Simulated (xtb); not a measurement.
xtb input (GFN1-xTB):

```bash
xtb mol.xyz --gfn 1 --sp --chrg -1 --uhf 1
```
mol.xyz:
```
3

Si    -0.01014766     0.01439914     0.63311610
F      1.06775889    -0.71365869    -0.45945974
F     -1.05197364     0.69126002    -0.52538753
```

Output:

```
-----------------------------------------------------------
     |                   =====================                   |
     |                           x T B                           |
     |                   =====================                   |
     |                         S. Grimme                         |
     |          Mulliken Center for Theoretical Chemistry        |
     |                    University of Bonn                     |
      -----------------------------------------------------------

   xtb is free software: you can redistribute it and/or modify it under
   the terms of the GNU Lesser General Public License as published by
   the Free Software Foundation, either version 3 of the License, or
   (at your option) any later version.

   xtb is distributed in the hope that it will be useful,
   but WITHOUT ANY WARRANTY; without even the implied warranty of
   MERCHANTABILITY or FITNESS FOR A PARTICULAR PURPOSE.  See the
   GNU Lesser General Public License for more details.

   Cite this work as:
   * C. Bannwarth, E. Caldeweyher, S. Ehlert, A. Hansen, P. Pracht,
     J. Seibert, S. Spicher, S. Grimme, WIREs Comput. Mol. Sci., 2020, 11,
     e01493. DOI: 10.1002/wcms.1493

   for GFN2-xTB:
   * C. Bannwarth, S. Ehlert and S. Grimme., J. Chem. Theory Comput., 2019,
     15, 1652-1671. DOI: 10.1021/acs.jctc.8b01176
   for GFN1-xTB:
   * S. Grimme, C. Bannwarth, P. Shushkov, J. Chem. Theory Comput., 2017,
     13, 1989-2009. DOI: 10.1021/acs.jctc.7b00118
   for GFN0-xTB:
   * P. Pracht, E. Caldeweyher, S. Ehlert, S. Grimme, ChemRxiv, 2019, preprint.
     DOI: 10.26434/chemrxiv.8326202.v1
   for GFN-FF:
   * S. Spicher and S. Grimme, Angew. Chem. Int. Ed., 2020, 59, 15665-15673.
     DOI: 10.1002/anie.202004239

   for ALPB and GBSA implicit solvation:
   * S. Ehlert, M. Stahn, S. Spicher, S. Grimme, J. Chem. Theory Comput.,
     2021, 17, 4250-4261. DOI: 10.1021/acs.jctc.1c00471

   for ddCOSMO and CPCM-X implicit solvation:
   * M. Stahn, S. Ehlert, S. Grimme, J. Phys. Chem. A,
     2023, XX, XXXX-XXXX. DOI: 10.1021/acs.jpca.3c04382

   for DFT-D4:
   * E. Caldeweyher, C. Bannwarth and S. Grimme, J. Chem. Phys., 2017,
     147, 034112. DOI: 10.1063/1.4993215
   * E. Caldeweyher, S. Ehlert, A. Hansen, H. Neugebauer, S. Spicher,
     C. Bannwarth and S. Grimme, J. Chem. Phys., 2019, 150, 154122.
     DOI: 10.1063/1.5090222
   * E. Caldeweyher, J.-M. Mewes, S. Ehlert and S. Grimme, Phys. Chem. Chem. Phys.
     2020, 22, 8499-8512. DOI: 10.1039/D0CP00502A

   for sTDA-xTB:
   * S. Grimme and C. Bannwarth, J. Chem. Phys., 2016, 145, 054103.
     DOI: 10.1063/1.4959605

   in the mass-spec context:
   * V. Asgeirsson, C. Bauer and S. Grimme, Chem. Sci., 2017, 8, 4879.
     DOI: 10.1039/c7sc00601b
   * J. Koopman and S. Grimme, ACS Omega 2019, 4, 12, 15120-15133.
     DOI: 10.1021/acsomega.9b02011

   for metadynamics refer to:
   * S. Grimme, J. Chem. Theory Comput., 2019, 155, 2847-2862
     DOI: 10.1021/acs.jctc.9b00143

   for SPH calculations refer to:
   * S. Spicher and S. Grimme, J. Chem. Theory Comput., 2021, 17, 1701-1714
     DOI: 10.1021/acs.jctc.0c01306

   for ONIOM refer to:
   * C. Plett, A. Katbashev, S. Ehlert, S. Grimme, M. Bursch,
     Phys. Chem. Chem. Phys., 2023, 25, 17860-17868. DOI: 10.1039/D3CP02178E

   for DIPRO refer to:
   * J. Kohn, N. Gildemeister, S. Grimme, D. Fazzi, A. Hansen,
     J. Chem. Phys., 2023, just accepted.

   for PTB refer to:
   * S. Grimme, M. Mueller, A. Hansen, J. Chem. Phys., 2023, 158, 124111.
     DOI: 10.1063/5.0137838

   with help from (in alphabetical order)
   P. Atkinson, C. Bannwarth, F. Bohle, G. Brandenburg, E. Caldeweyher
   M. Checinski, S. Dohm, S. Ehlert, S. Ehrlich, I. Gerasimov, C. Hölzer
   A. Katbashev, J. Kohn, J. Koopman, C. Lavigne, S. Lehtola, F. März, M. Müller,
   F. Musil, H. Neugebauer, J. Pisarek, C. Plett, P. Pracht, F. Pultar,
   J. Seibert, P. Shushkov, S. Spicher, M. Stahn, M. Steiner, T. Strunk,
   J. Stückrath, T. Rose, and J. Unsleber

   ID    Z sym.   atoms
    1   14 Si     1
    2    9 F      2, 3

           -------------------------------------------------
          |                Calculation Setup                |
           -------------------------------------------------

           -------------------------------------------------
          |                 G F N 1 - x T B                 |
           -------------------------------------------------

        Reference                      10.1021/acs.jctc.7b00118
      * Hamiltonian:
        H0-scaling (s, p, d)           1.850000    2.250000    2.000000
        zeta-weighting                 0.000000
      * Dispersion:
        s8                             2.400000
        a1                             0.630000
        a2                             5.000000
        s9                             0.000000
      * Repulsion:
        kExp                           1.500000
        rExp                           1.000000
      * Coulomb:
        alpha                          2.000000
        third order                    atomic
        anisotropic                    false
      * Halogen bond correction:
        rad-scale                      1.300000
        damping                        0.440000

          ...................................................
          :                      SETUP                      :
          :.................................................:
          :  # basis functions                  18          :
          :  # atomic orbitals                  17          :
          :  # shells                            7          :
          :  # electrons                        19          :
          :  # halogen bonds                     0          :
          :  max. iterations                   250          :
          :  Hamiltonian                  GFN1-xTB          :
          :  restarted?                      false          :
          :  GBSA solvation                  false          :
          :  PC potential                    false          :
          :  electronic temp.          300.0000000     K    :
          :  accuracy                    1.0000000          :
          :  -> integral cutoff          0.2500000E+02      :
          :  -> integral neglect         0.1000000E-07      :
          :  -> SCF convergence          0.1000000E-05 Eh   :
          :  -> wf. convergence          0.2000000E-04 e    :
          :  Broyden damping             0.4000000          :
          :  net charge                         -1          :
          :  unpaired electrons                  1          :
          ...................................................

 iter      E             dE          RMSdq      gap      omega  full diag
   1    -12.3457530 -0.123458E+02  0.627E+00    2.28       0.0  T
   2    -12.3813548 -0.356018E-01  0.269E+00    2.39       1.0  T
   3    -12.3820716 -0.716807E-03  0.128E+00    2.41       1.0  T
   4    -12.3820628  0.884609E-05  0.138E-01    2.41       1.0  T
   5    -12.3820803 -0.175676E-04  0.439E-02    2.41       1.3  T
   6    -12.3820814 -0.110932E-05  0.178E-02    2.41       3.3  T
   7    -12.3820817 -0.204114E-06  0.420E-04    2.41     137.5  T
   8    -12.3820817 -0.657927E-10  0.262E-04    2.41     220.3  T
   9    -12.3820817 -0.424780E-10  0.185E-08    2.41  100000.0  T
  10    -12.3820817 -0.532907E-14  0.223E-10    2.41  100000.0  T

   *** convergence criteria satisfied after 10 iterations ***

         #    Occupation            Energy/Eh            Energy/eV
      -------------------------------------------------------------
         1        2.0000           -0.5681999             -15.4615
       ...           ...                  ...                  ...
         4        2.0000           -0.2899793              -7.8907
         5        2.0000           -0.2892210              -7.8701
         6        2.0000           -0.2871408              -7.8135
         7        2.0000           -0.2768022              -7.5322
         8        2.0000           -0.2640590              -7.1854
         9        2.0000           -0.1760853              -4.7915
        10        1.0000           -0.0481453              -1.3101 (HOMO)
        11                          0.0403381               1.0977 (LUMO)
        12                          0.0815924               2.2202
        13                          0.2804191               7.6306
        14                          0.2927266               7.9655
        15                          0.3752491              10.2110
       ...                                ...                  ...
        17                          0.8492407              23.1090
      -------------------------------------------------------------
                  HL-Gap            0.0884834 Eh            2.4078 eV
             Fermi-level           -0.0580094 Eh           -1.5785 eV

 SCC (total)                   0 d,  0 h,  0 min,  0.005 sec
 SCC setup                      ...        0 min,  0.000 sec (  2.712%)
 Dispersion                     ...        0 min,  0.000 sec (  1.239%)
 classical contributions        ...        0 min,  0.000 sec (  0.550%)
 integral evaluation            ...        0 min,  0.002 sec ( 33.911%)
 iterations                     ...        0 min,  0.002 sec ( 33.724%)
 molecular gradient             ...        0 min,  0.001 sec ( 20.992%)
 printout                       ...        0 min,  0.000 sec (  6.560%)

         :::::::::::::::::::::::::::::::::::::::::::::::::::::
         ::                     SUMMARY                     ::
         :::::::::::::::::::::::::::::::::::::::::::::::::::::
         :: total energy             -12.372177914142 Eh    ::
         :: gradient norm              0.016144887324 Eh/a0 ::
         :: HOMO-LUMO gap              2.407755085583 eV    ::
         ::.................................................::
         :: SCC energy               -12.382081651361 Eh    ::
         :: -> electrostatic           0.165671103613 Eh    ::
         :: repulsion energy           0.010280509447 Eh    ::
         :: dispersion energy         -0.000376772228 Eh    ::
         :: halogen bond corr.         0.000000000000 Eh    ::
         :: add. restraining           0.000000000000 Eh    ::
         :: total charge              -1.000000000000 e     ::
         :::::::::::::::::::::::::::::::::::::::::::::::::::::

           -------------------------------------------------
          |                Property Printout                |
           -------------------------------------------------

    * Orbital Energies and Occupations

         #    Occupation            Energy/Eh            Energy/eV
      -------------------------------------------------------------
         1        2.0000           -0.5681999             -15.4615
         2        2.0000           -0.5647214             -15.3669
         3        2.0000           -0.3131264              -8.5206
         4        2.0000           -0.2899793              -7.8907
         5        2.0000           -0.2892210              -7.8701
         6        2.0000           -0.2871408              -7.8135
         7        2.0000           -0.2768022              -7.5322
         8        2.0000           -0.2640590              -7.1854
         9        2.0000           -0.1760853              -4.7915
        10        1.0000           -0.0481453              -1.3101 (HOMO)
        11                          0.0403381               1.0977 (LUMO)
        12                          0.0815924               2.2202
        13                          0.2804191               7.6306
        14                          0.2927266               7.9655
        15                          0.3752491              10.2110
        16                          0.5005309              13.6201
Note: The following floating-point exceptions are signalling: IEEE_DENORMAL
normal termination of xtb
        17                          0.8492407              23.1090
      -------------------------------------------------------------
                  HL-Gap            0.0884834 Eh            2.4078 eV
             Fermi-level           -0.0580094 Eh           -1.5785 eV

  Mulliken/CM5 charges         n(s)   n(p)   n(d)
     1Si   -0.36750 -0.40316   1.715  2.089  0.563
     2F    -0.31625 -0.29842   1.798  5.518  0.000
     3F    -0.31625 -0.29842   1.798  5.518  0.000

Wiberg/Mayer (AO) data.
largest (>0.10) Wiberg bond orders for each atom

 ---------------------------------------------------------------------------
     #   Z sym  total        # sym  WBO       # sym  WBO       # sym  WBO
 ---------------------------------------------------------------------------
     1  14 Si   2.313 --     3 F    1.157     2 F    1.157
     2   9 F    1.179 --     1 Si   1.157
     3   9 F    1.179 --     1 Si   1.157
 ---------------------------------------------------------------------------

Topologies differ in total number of bonds
Writing topology from bond orders to xtbtopo.mol

 dipole moment from electron density (au)
     X       Y       Z
   0.0086  -0.0121  -0.5336  total (Debye):    1.357

           -------------------------------------------------
          | TOTAL ENERGY              -12.372177914142 Eh   |
          | GRADIENT NORM               0.016144887324 Eh/α |
          | HOMO-LUMO GAP               2.407755085583 eV   |
           -------------------------------------------------

------------------------------------------------------------------------
------------------------------------------------------------------------
 total:
 SCF:
```
